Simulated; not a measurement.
A set of 12 reactions (substitution), with CCSD(T)/CBS values in kJ/mol:

```tsv
reaction	ΔE
`CC(C)(C)C(C)(C)C` + `O[Si]Cl` → `CC(C)(C)O[Si]Cl` + `CC(C)C`	15.7
`CC(C)(C)O[Si]OC(C)(C)C` + `[NH]=[Ta]([NH2])([NH2])[OH]` → `CC(C)(C)[N]=[Ta]([NH2])([NH2])[OH]` + `CC(C)(C)O[Si]O`	-35.2
`CC(=N)C[SiH3]` + `BN[SiH2]O` → `BN[SiH2]OC` + `N=CC[SiH3]`	85.0
`CC1=NC1C` + `[OH][Y]([OH])[OH]` → `C[O][Y]([OH])[OH]` + `CC1=NC1`	68.4
`CC(C)(C)C(C)(C)C` + `[NH2][W]([OH])(=[S])=[S]` → `C[O][W]([NH2])(=[S])=[S]` + `CC(C)C(C)(C)C`	43.1
`N#[C][Ge]([F])([F])[F]` + `C=N` → `C=NC#N` + `[F][GeH]([F])[F]`	32.6
`C=C[SiH2][SiH2]S` + `NCF` → `C=CNCF` + `[SiH3][SiH2]S`	43.8
`FC1=NCO1` + H₂Se → `[SeH]C1=NCO1` + H–F	-22.0
`B[CH]([GeH3])C=N` + HBr → `B[CH]([GeH3])Br` + `C=N`	48.7
`CC(C)(C)Cl` + `[OH][Ge][Cl]` → `CC(C)(C)[O][Ge][Cl]` + HCl	23.1
`COC(=O)O` + `O[Si]S` → `CS[Si]O` + `O=C(O)O`	-42.1
`CC(Cl)CCl` + `[AlH2][NH][AlH2]` → `C[N]([AlH2])[AlH2]` + `ClCCCl`	71.7
```

Computed with an electronic-structure code on PBE0-D4/def2-TZVP structures; ΔE is electronic, products minus reactants. CBS: MP2 limit from def2 TZ/QZ plus the TZ coupled-cluster correction, frozen cores. This one scheme is used for every species. Functionals use def2-TZVPP. def2 core potentials past Kr. For Br, Ge, Se, Ta, W, Y outer-core shells are correlated without core-valence functions, which leaves a few kJ/mol of doubt a bond. Scalar relativity is left out up to krypton. One conformer a species, not always the lowest.

Question: Give the mean, mean absolute and largest difference (level minus CCSD(T)/CBS, kJ/mol) for: r2SCAN-D4, ωB97X-V, ωB97M-V, B2PLYP, r2SCAN, PBE0, HF/def2-TZVPP, MP2/def2-TZVPP, SCS-MP2/def2-TZVPP, CCSD/def2-TZVPP, CCSD(T)/def2-TZVPP, MP2/def2-QZVPP, SCS-MP2/def2-QZVPP, CCSD/CBS(def2). (Best estimate.)

Answer: the program gave:
| level | mean | mean absolute | largest |
| --- | --- | --- | --- |
| r2SCAN-D4 | -2.2 | 8.1 | -22.1 |
| ωB97X-V | -1.3 | 7.3 | 19.6 |
| ωB97M-V | 0.8 | 4.8 | 17.4 |
| B2PLYP | -4.6 | 7.5 | -20.3 |
| r2SCAN | -2.6 | 8.9 | -22.3 |
| PBE0 | -4.0 | 9.8 | -22.5 |
| HF/def2-TZVPP | -5.2 | 16.8 | -44.4 |
| MP2/def2-TZVPP | 0.4 | 4.8 | -16.1 |
| SCS-MP2/def2-TZVPP | -1.5 | 3.3 | -10.2 |
| CCSD/def2-TZVPP | -0.2 | 4.3 | 11.1 |
| CCSD(T)/def2-TZVPP | -0.1 | 3.0 | 6.7 |
| MP2/def2-QZVPP | 0.4 | 5.7 | -15.5 |
| SCS-MP2/def2-QZVPP | -1.4 | 2.7 | -9.8 |
| CCSD/CBS(def2) | 0.0 | 1.9 | -4.5 |

The largest T1 diagnostic in the set is 0.022, for `[NH2][W]([OH])(=[S])=[S]` (customary mark 0.02).

CCSD(T)/CBS is a level of theory with its own doubt, and the functionals carry their triple-zeta basis error, so these figures describe this set and don't rank the functionals.

Wall times of runs on species here (2 to 29 atoms): PBE0-D4/def2-TZVPP single point (46 runs), 0.15 to 13 s each on 2 to 8 threads, plus one NVIDIA H100 GPU for 8 of the runs; wB97X-V/def2-TZVPP single point (46 runs), 0.4 to 17 s each on 2 to 8 threads, plus one NVIDIA H100 GPU for 8 of the runs; MP2/def2-QZVPP single point (36 runs), 6 to 54 s each on 2 to 8 threads, plus one NVIDIA H100 GPU for 8 of the runs; PBE0-D4/def2-TZVP vibrational analysis (32 runs), 1.2 s to 4.7 min each on 2 to 8 threads, plus one NVIDIA H100 GPU for 2 of the runs. They ran on various AMD EPYC, Arm Neoverse and Intel Xeon processors (where recorded). Some hosts and some GPUs were shared, and the program was a development build.
